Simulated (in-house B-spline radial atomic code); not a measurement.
A run on P (an excited or competing configuration) that did not converge. Method: scalar-relativistic (X2C) wB97X, spin-polarised, spherical fractional occupations, exact exchange averaged over the configuration, Fermi nucleus of rms radius 3.1889 fm; computed with a B-spline radial code for spherical atoms.

Command:
```bash
python run_scf.py task.json out
```
Settings (nuclear radius in fm, mass in u):
```
Z                15
configuration    [Ne] 3s1 3p3 4f1
hamiltonian      x2c
method           wb97x
spin_polarised   True
nucleus          fermi
rms_radius       3.1889
atomic_mass      30.97376
speed_of_light   137.035999084
exact_exchange   averaged over the configuration
```

First and last ten iterations of the last attempt (damped for 15 steps, keeping 80 % of the old Fock matrix, then DIIS):
```
 iter        energy (Eh)    residual
    1        -339.756308    2.26e-01
    2        -341.370318    8.37e-02
    3        -341.456028    5.94e-02
    4        -341.493406    4.21e-02
    5        -341.511918    2.99e-02
    6        -341.522201    2.22e-02
    7        -341.527542    1.73e-02
    8        -341.530223    1.35e-02
    9        -341.532388    1.06e-02
   10        -341.533144    8.29e-03
  111        -341.532913    2.00e-03
  112        -341.533449    2.18e-03
  113        -341.533584    9.21e-04
  114        -341.534045    1.10e-03
  115        -341.534204    1.14e-03
  116        -341.534070    1.23e-03
  117        -341.533267    2.13e-03
  118        -341.533618    1.87e-03
  119        -341.533938    1.02e-03
  120        -341.534135    1.43e-03
 not converged after 120 iterations
```

The smallest residual met was 6.5e-04; the threshold is about 1e-07. No energy from this run should be used. Cost of the run: 11 s on 1 thread of Intel(R) Xeon(R) Platinum 8488C (shared host).
